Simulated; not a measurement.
The same path of F$_{4}$H$_{3}$HfN (9 atoms, charge 0, multiplicity 1) was run 3 times with different band settings.

All numbers below come from RKS revPBE-D4/def2-SVP.

Relaxed end points:

```xyz
9
Properties=species:S:1:pos:R:3
Hf -0.158 -0.011 -1.116
N 0.188 0.013 1.324
F -0.429 -0.030 -3.031
F -1.506 -1.297 -0.567
F -0.520 1.859 -0.737
H 0.992 0.592 1.606
F 1.694 -0.585 -1.027
H 0.364 -0.926 1.710
H -0.624 0.384 1.837
```

```xyz
9
Properties=species:S:1:pos:R:3
Hf -0.241 0.478 -0.995
N 0.287 -0.570 1.187
F 0.019 -1.362 -1.557
F -1.872 0.881 -0.022
F -0.653 1.296 -2.699
H 1.123 -0.159 1.627
F 1.347 1.485 -0.510
H 0.469 -1.581 1.103
H -0.480 -0.468 1.866
```

Common settings: movable images 7; start path through a guess of the saddle point; force threshold 0.05 eV/Å; iteration limit 60; end points relaxed.

| run | climbing image | spring | optimiser |
| --- | --- | --- | --- |
| 1 | yes | 5.0 eV/Å² | quadratic models (default) |
| 2 | yes | 2.0 to 10.0 eV/Å², energy-weighted | quadratic models (default) |
| 3 | from the first iteration | 5.0 eV/Å² | lbfgs |

(1) What does each run give, and how far can it be trusted?

## Answers

(1) Run 1: converged after 15 iterations, highest image 0.276 eV above the first end. Beside the main top the profile has a ripple of under 15 meV (maxima at images 4, 7), which may be a very shallow well or noise. A vibrational analysis at the climbing image gives one clearly imaginary mode, 62i cm⁻¹: a first-order saddle point.
Run 2: converged after 14 iterations, highest image 0.276 eV above the first end. Another band between the same ends (7 images) ends at a top of the same energy, where a vibrational analysis finds 1 clearly imaginary mode.
Run 3: not converged after 60 iterations, highest image 0.278 eV above the first end. The band didn't meet its force threshold, so its energies are provisional: the largest band force was still 0.09 eV/Å, and over the last iterations the top stayed at 0.28 eV.

Cost: 6 timed runs behind this (1 unconverged or failed) lasted 28 s to 16 min of wall time each (median 2.6 min), on 2 threads of Intel Xeon Platinum 8488C (Sapphire Rapids). For example: revPBE-D4/def2-SVP relaxation (2 runs, 9 atoms), 28 to 64 s each; revPBE-D4/def2-SVP vibrational analysis, 85 s; revPBE-D4/def2-SVP path search (2 runs, 9 atoms), 3.8 to 4.3 min each. Launch command: `dft run input.yaml --threads 2 --pin off --max-ram 3072MiB --backend cpu --events-out ev --progress --plain --runs-dir out`. Each time covers all that its run computed. The hosts were shared, so the times are rough. The program was a development build.
